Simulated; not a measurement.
Reaction (ligand exchange at the Si–C bond): `BC[SiH2]O` + `O[Si](O)(O)O` → `O[SiH2]O[Si](O)(O)O` + `BC`

Calculated with an electronic-structure code (gas phase, PBE0-D4/def2-TZVP geometries, no zero-point term in ΔE). CCSD(T)/CBS adds triple-zeta CCSD(T) − MP2 to the extrapolated MP2 energy (def2 sets, frozen cores). This one scheme is used for every species. Functionals use def2-TZVPP. B3LYP here is the variant with VWN-RPA as its local correlation; programs differ in this. One conformer a species, not always the lowest.

`BC[SiH2]O`:

Cartesian coordinates in Å:
```
B -1.539 0.158 1.002
C -0.529 -0.632 0.162
Si 0.814 0.515 -0.503
O 1.841 -0.301 -1.501
H -2.492 0.673 0.489
H -1.365 0.325 2.175
H -0.951 -1.079 -0.745
H 0.027 -1.383 0.735
H 0.228 1.583 -1.344
H 1.557 1.109 0.642
H 2.409 -0.968 -1.112
```

`O[Si](O)(O)O`:

```xyz
9

O     0.766   -0.098   -1.437
Si    0.000    0.000    0.000
O     0.886   -0.873    1.054
O    -1.509   -0.618    0.045
O    -0.144    1.589    0.337
H     1.178   -0.937   -1.646
H     0.444   -1.154    1.857
H    -2.211   -0.059   -0.289
H     0.588    2.150    0.079
```

`O[SiH2]O[Si](O)(O)O`:

Cartesian coordinates in Å:
```
O 1.483 -1.864 -0.738
Si 1.951 -0.395 -0.195
O 0.678 0.648 -0.193
Si -0.898 0.553 0.167
O -1.315 1.224 1.587
O -1.194 -1.056 0.289
O -1.773 1.315 -0.978
H 0.634 -2.164 -0.395
H 2.480 -0.460 1.190
H 2.973 0.113 -1.135
H -1.531 2.157 1.582
H -2.019 -1.316 0.702
H -1.469 1.244 -1.884
```

`BC`:

```xyz
7

B     0.095    0.373    0.791
C    -0.148   -0.260   -0.602
H     0.501    1.496    0.895
H    -0.053   -0.269    1.792
H    -0.372    0.449   -1.401
H     0.833   -0.699   -0.857
H    -0.857   -1.090   -0.618
```

```csv
level,ΔE (kJ/mol),difference from CCSD(T)/CBS
r2SCAN-D4,-115.2,1.2
ωB97X-V,-117.2,-0.8
PBE,-99.8,16.6
r2SCAN,-114.1,2.3
B3LYP,-117.0,-0.6
CCSD(T)/def2-TZVPP,-116.5,-0.1
HF/def2-QZVPP,-136.2,-19.8
MP2/def2-QZVPP,-116.6,-0.2
MP2/CBS(def2),-116.0,0.4
CCSD/CBS(def2),-118.9,-2.5
CCSD(T)/CBS,-116.4,0
```

Largest T1 diagnostic among the species: 0.012.

In def2-TZVPP, CCSD(T) changes the Hartree–Fock value by +18.1 kJ/mol (the triples alone add +2.4 kJ/mol) and MP2 changes it by +18.5 kJ/mol. The D4 term adds −4.3 kJ/mol with B3LYP and −2.7 kJ/mol with PBE0; it sums over pairs of atoms, weighted by their polarisabilities, and B3LYP, whose exchange is more repulsive, gets the larger term.

CCSD(T)/CBS has its own doubt, a few kJ/mol and more with outer-core shells, so smaller differences from it don't rank the levels.

Wall-clock times of runs on species here (7 to 13 atoms): PBE0-D4/def2-TZVPP single point (4 runs), 1.3 to 5 s each on 2 threads, plus one NVIDIA H100 GPU for one of the runs; wB97X-V/def2-TZVPP single point (4 runs), 3.7 to 13 s each on 2 threads, plus one NVIDIA H100 GPU for one of the runs; CCSD(T)/def2-QZVPP single point (2 runs), 6.5 to 34 s each on one NVIDIA H100 GPU, with 2 threads; PBE0-D4/def2-TZVP vibrational analysis (3 runs), 38 s to 4.1 min each on 2 threads. They ran on AMD EPYC 7B13 or AMD EPYC 7R13 (where recorded). Some hosts and some GPUs were shared, and the program was a development build.
